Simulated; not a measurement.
Basis-set extrapolation for C₂H₄BFS, SMILES `C=C(F)BS` (PBE0-D4/def2-TZVP geometry, frozen core, the Gaussian-basis code of the program). Multiplicity 1, RHF reference.

|  | def2-TZVPP | def2-QZVPP |
| --- | --- | --- |
| HF | -599.817521 | -599.837387 |
| MP2 correlation | -0.838358 | -0.904817 |
| CCSD(T) correlation | -0.917167 | not run |

Energies in hartree. Use E(X) = E(∞) + A·exp(−7.88·√X) for Hartree–Fock and E(X) = E(∞) + B·X^(−2.97) for correlation, with X = 3 and 4, and add CCSD(T) minus MP2 of the smaller set to the MP2 limit.

**Question.** What is the CCSD(T) energy at the basis-set limit?

**Answer.** HF limit: -599.837387 + (-0.019866) × 0.13774 = -599.84012. MP2 limit: -0.904817 + (-0.066459) × 0.74074 = -0.95405. Higher-order term: -0.917167 − (-0.838358) = -0.07881. Total: -600.87298 hartree, 86.8 kcal/mol below CCSD(T)/def2-TZVPP.

Wall times of runs on this molecule (9 atoms): PBE0-D4/def2-TZVPP single point, 4.3 s; PBE0-D4/def2-TZVP vibrational analysis, 2.9 min. They ran on 2 threads of Arm Neoverse V1. The hosts were shared, so the times are rough. The program was a development build.
